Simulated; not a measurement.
Geometry optimisation, RHF/def2-SVP.

input.yaml

```yaml
crystal:
  periodic: [false, false, false]
  atoms:
    - { symbol: "N", position_ang: [-0.4271, 1.2004, 1.1217] }
    - { symbol: Si, position_ang: [-0.4054, -0.5192, 0.8081] }
    - { symbol: Br, position_ang: [1.4804, -1.3445, 1.6501] }
    - { symbol: Ga, position_ang: [-0.3024, -1.0403, -1.4679] }
    - { symbol: S, position_ang: [0.823, -0.0996, -2.1878] }
    - { symbol: H, position_ang: [-1.3286, 1.6127, 0.6192] }
    - { symbol: H, position_ang: [0.3728, 1.6705, 0.6271] }
    - { symbol: H, position_ang: [-1.5125, -1.1548, 1.4435] }
    - { symbol: H, position_ang: [-0.5319, -0.8652, -1.1374] }
    - { symbol: H, position_ang: [1.9149, 0.4889, -1.4737] }
basis:
  gaussian: { orbitals: def2-SVP }
hamiltonian:
  xc: hf
relax:
  f_tol: 0.015
  max_steps: 40
output:
  orbitals: {}
```

Run as:

```bash
$ dft run input.yaml --threads 2 --pin off --max-ram 3072MiB --backend cpu --events-out ev --progress --plain --runs-dir out
```

Question: Where does it end, and by what steps?

Answer: The run ended unconverged. After 39 steps the energy has fallen by 114.757 eV; Ga4 moved furthest, 2.11 Å. The start is strongly strained (largest force component 485 eV/Å), so its close contacts needn't be bonds. Parted: Si2–Ga4, Ga4–H9. Joined: Si2–H9.

| step | energy less start (eV) | largest force component (eV/Å) | accepted |
| --- | --- | --- | --- |
| 0 | 0.0000 | 485.260 | yes |
| 2 | -98.3085 | 42.804 | yes |
| 4 | -111.2951 | 9.361 | yes |
| 6 | -112.7509 | 3.344 | yes |
| 8 | -113.8680 | 1.316 | yes |
| 10 | -114.2778 | 0.475 | yes |
| 12 | -114.4831 | 0.271 | yes |
| 14 | -114.5657 | 0.373 | yes |
| 16 | -114.6162 | 0.645 | yes |
| 18 | -114.6829 | 0.740 | yes |
| 20 | -114.7112 | 0.160 | yes |
| 22 | -114.7165 | 0.041 | yes |
| 24 | -114.7208 | 0.266 | yes |
| 26 | -114.7277 | 0.051 | yes |
| 28 | -114.7309 | 0.185 | yes |
| 30 | -114.7388 | 0.114 | yes |
| 32 | -114.7442 | 0.149 | yes |
| 34 | -114.7507 | 0.132 | yes |
| 36 | -114.7555 | 0.059 | yes |
| 38 | -114.7565 | 0.034 | yes |
| 39 | -114.7568 | 0.015 | yes |

```xyz
10
Properties=species:S:1:pos:R:3
N -0.647 1.137 0.817
Si -0.766 -0.513 1.198
Br 1.208 -1.652 1.094
Ga 1.067 -1.678 -2.939
S 0.901 0.638 -2.598
H -0.292 1.801 1.478
H -0.479 1.423 -0.130
H -1.207 -0.676 2.591
H -1.634 -1.205 0.235
H 1.932 0.672 -1.743
```

Time of the run: 2.7 min on 2 threads of Arm Neoverse V1, with other jobs on the host, peak memory 0.4 GiB.
